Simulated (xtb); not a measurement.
xtb input (GFN2-xTB):

```bash
xtb mol.xyz --gfn 2 --ohess tight --chrg 1 --uhf 0
```
mol.xyz:
```
5

F      2.25867924    -0.23236674    -0.02693635
B      1.09615996    -0.15932369    -0.01699761
B     -0.70370350     0.09062119    -0.00835449
F     -1.17053695     1.25253410     0.10288333
F     -1.48777239    -0.94021367    -0.09827937
```

Output:

```
           -------------------------------------------------
          |                Calculation Setup                |
           -------------------------------------------------

           -------------------------------------------------
          |                 G F N 2 - x T B                 |
           -------------------------------------------------

        Reference                      10.1021/acs.jctc.8b01176
      * Hamiltonian:
        H0-scaling (s, p, d)           1.850000    2.230000    2.230000
        zeta-weighting                 0.500000
      * Dispersion:
        s8                             2.700000
        a1                             0.520000
        a2                             5.000000
        s9                             5.000000
      * Repulsion:
        kExp                           1.500000    1.000000
        rExp                           1.000000
      * Coulomb:
        alpha                          2.000000
        third order                    shell-resolved
        anisotropic                    true
        a3                             3.000000
        a5                             4.000000
        cn-shift                       1.200000
        cn-exp                         4.000000
        max-rad                        5.000000

          ...................................................
          :                      SETUP                      :
          :.................................................:
          :  # basis functions                  20          :
          :  # atomic orbitals                  20          :
          :  # shells                           10          :
          :  # electrons                        26          :
          :  max. iterations                   250          :
          :  Hamiltonian                  GFN2-xTB          :
          :  restarted?                      false          :
          :  GBSA solvation                  false          :
          :  PC potential                    false          :
          :  electronic temp.          300.0000000     K    :
          :  accuracy                    1.0000000          :
          :  -> integral cutoff          0.2500000E+02      :
          :  -> integral neglect         0.1000000E-07      :
          :  -> SCF convergence          0.1000000E-05 Eh   :
          :  -> wf. convergence          0.1000000E-03 e    :
          :  Broyden damping             0.4000000          :
          :  net charge                          1          :
          :  unpaired electrons                  0          :
          ...................................................

 iter      E             dE          RMSdq      gap      omega  full diag
   1    -16.2765418 -0.162765E+02  0.154E+01    3.63       0.0  T
   2    -16.3069974 -0.304557E-01  0.867E+00    3.33       1.0  T
   3    -16.2746818  0.323156E-01  0.341E+00    2.51       1.0  T
   4    -16.3244549 -0.497731E-01  0.797E-01    3.22       1.0  T
   5    -16.3250958 -0.640939E-03  0.462E-01    3.31       1.0  T
   6    -16.3255448 -0.448945E-03  0.219E-01    3.33       1.0  T
[...]
                xx          xy          yy          xz          yz          zz
 q only:        4.992      -0.959      -3.004      -0.106      -0.078      -1.989
  q+dip:        6.831      -1.404      -4.779      -0.149      -0.215      -2.053
   full:        4.082      -1.021      -4.134      -0.129      -0.332       0.052

           -------------------------------------------------
          |                Geometry Summary                 |
           -------------------------------------------------

      molecular mass/u    :       78.6172656
   center of mass at/Å    :       -0.0408855       0.0078785      -0.0088318
  moments of inertia/u·Å² :        0.4722685E+02   0.1850591E+03   0.2322858E+03
rotational constants/cm⁻¹ :        0.3569502E+00   0.9109322E-01   0.7257281E-01

 * 3 selected distances

     #   Z          #   Z                                           value/Å
     1   9 F        2   5 B                                       1.2053596 (min)
     3   5 B        4   9 F                                       1.2832600 (max)
     3   5 B        5   9 F                                       1.2830012

 * 1 distinct bonds (by element types)

   Z      Z             #   av. dist./Å        max./Å        min./Å
   5 B    9 F           3     1.2572070     1.2832600     1.2053596

           -------------------------------------------------
          |               Frequency Printout                |
           -------------------------------------------------
 projected vibrational frequencies (cm⁻¹)
eigval :       -0.00    -0.00    -0.00     0.00     0.00     0.00
eigval :       67.29   149.71   311.03   424.38   488.68   502.72
eigval :     1150.68  1484.15  1822.47
 reduced masses (amu)
   1: 17.14   2: 18.37   3: 17.64   4: 17.15   5: 17.73   6: 17.75   7: 17.44   8: 13.06
   9: 17.12  10: 13.02  11: 16.09  12: 11.62  13: 15.06  14: 13.07  15: 13.60
 IR intensities (km·mol⁻¹)
   1:  8.03   2:  0.94   3: 13.01   4: 17.20   5:  4.48   6:  3.90   7:  4.98   8: 35.78
   9:  7.36  10: 19.34  11: 58.86  12: 14.73  13:127.18  14:323.43  15:179.76
 Raman intensities (Ä⁴*amu⁻¹)
   1:  0.00   2:  0.00   3:  0.00   4:  0.00   5:  0.00   6:  0.00   7:  0.00   8:  0.00
   9:  0.00  10:  0.00  11:  0.00  12:  0.00  13:  0.00  14:  0.00  15:  0.00
 output can be read by thermo (or use thermo option).
 writing <g98.out> molden fake output.
 recommended (thermochemical) frequency scaling factor: 1.0
           -------------------------------------------------
          |             Thermodynamic Functions             |
           -------------------------------------------------

c2v symmetry found (for desy threshold:  0.10E+00) used in thermo

          ...................................................
          :                      SETUP                      :
Note: The following floating-point exceptions are signalling: IEEE_DENORMAL
normal termination of xtb
          :.................................................:
          :  # frequencies                           9      :
          :  # imaginary freq.                       0      :
          :  linear?                             false      :
          :  only rotor calc.                    false      :
          :  symmetry                              c2v      :
          :  rotational number                       2      :
          :  scaling factor                  1.0000000      :
          :  rotor cutoff                   50.0000000 cm⁻¹ :
          :  imag. cutoff                  -20.0000000 cm⁻¹ :
          :.................................................:

    mode    ω/cm⁻¹     T·S(HO)/kcal·mol⁻¹    T·S(FR)/kcal·mol⁻¹   T·S(vib)
   ------------------------------------------------------------------------
       1     67.29    -1.26152 ( 76.64%)    -0.96810 ( 23.36%)    -1.19296
       2    149.71    -0.79783 ( 98.77%)    -0.73146 (  1.23%)    -0.79702
   ------------------------------------------------------------------------

   temp. (K)  partition function   enthalpy   heat capacity  entropy
                                   cal/mol     cal/K/mol   cal/K/mol   J/K/mol
 298.15  VIB   12.6                 1642.595      9.564     10.314
         ROT  0.544E+05              888.752      2.981     24.651
         INT  0.686E+06             2531.347     12.545     34.965
         TR   0.674E+27             1481.254      4.968     38.983
         TOT                        4012.6013    17.5131    73.9481   309.3987

       T/K    H(0)-H(T)+PV         H(T)/Eh          T*S/Eh         G(T)/Eh
   ------------------------------------------------------------------------
    298.15    0.639449E-02    0.209773E-01    0.351351E-01   -0.141578E-01
   ------------------------------------------------------------------------

         :::::::::::::::::::::::::::::::::::::::::::::::::::::
         ::                  THERMODYNAMIC                  ::
         :::::::::::::::::::::::::::::::::::::::::::::::::::::
         :: total free energy         -16.236290829492 Eh   ::
         ::.................................................::
         :: total energy              -16.222132999592 Eh   ::
         :: zero point energy           0.014582793851 Eh   ::
         :: G(RRHO) w/o ZPVE           -0.028740623751 Eh   ::
         :: G(RRHO) contrib.           -0.014157829900 Eh   ::
         :::::::::::::::::::::::::::::::::::::::::::::::::::::

optimized geometry written to: xtbopt.xyz

           -------------------------------------------------
          | TOTAL ENERGY              -16.222132999592 Eh   |
          | TOTAL ENTHALPY            -16.201155718595 Eh   |
          | TOTAL FREE ENERGY         -16.236290829492 Eh   |
          | GRADIENT NORM               0.000513394395 Eh/α |
          | HOMO-LUMO GAP               3.020476898766 eV   |
           -------------------------------------------------

------------------------------------------------------------------------
------------------------------------------------------------------------
 total:
 SCF:
 ANC optimizer:
 analytical hessian:
```
